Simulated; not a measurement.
Reactions of `C=C(C)B(F)Cl`.

Computed with an electronic-structure code on PBE0-D4/def2-TZVP structures; ΔE is electronic, products minus reactants. CCSD(T)/CBS adds triple-zeta CCSD(T) − MP2 to the extrapolated MP2 energy (def2 sets, frozen cores). This one scheme is used for every species. DFT in def2-TZVPP. For Ge, Sc outer-core shells are correlated without core-valence functions, which leaves a few kJ/mol of doubt a bond. Scalar relativity is left out up to krypton. Each species was taken in one conformer, which may not be the lowest.

```tsv
reaction	PBE-D4 (kcal/mol)	MP2/CBS(def2) (kcal/mol)	r2SCAN-D4 (kcal/mol)	CCSD(T)/CBS(def2) (kcal/mol)
`C=C(C)B(F)Cl` + `[CH3][Sc]([CH3])[F]` → `C=C(C)B(C)F` + `[CH3][Sc]([F])[Cl]`	-35.9	-36.5	-37.6	-36.7
`C=C(C)B(F)Cl` + `C=N` → `C=NB(F)Cl` + `C=CC`	-12.6	-10.8	-12.5	-10.5
`C=C(C)B(F)Cl` + `[F][GeH2][CH2][SiH3]` → `FB(Cl)C[SiH3]` + `C=[C](C)[GeH2][F]`	1.5	2.1	1.8	2.1
`C=C(C)B(F)Cl` + CH₃SH → `CSB(F)Cl` + `C=CC`	-12.8	-12.0	-12.6	-11.4
`C=C(C)B(F)Cl` + `NC=O` → `NB(F)Cl` + `C=C(C)C=O`	-14.8	-17.7	-16.0	-17.9
```

Largest T1 diagnostic: 0.016, for `NC=O`.

Wall times of runs on species here (5 to 14 atoms): PBE-D4/def2-TZVPP single point (15 runs), 0.35 to 3.9 s each; PBE0-D4/def2-TZVP vibrational analysis (12 runs), 7 s to 4.3 min each. They ran on 2 to 4 threads of various AMD EPYC, Arm Neoverse and Intel Xeon processors (where recorded). Some hosts were shared, and the program was a development build.
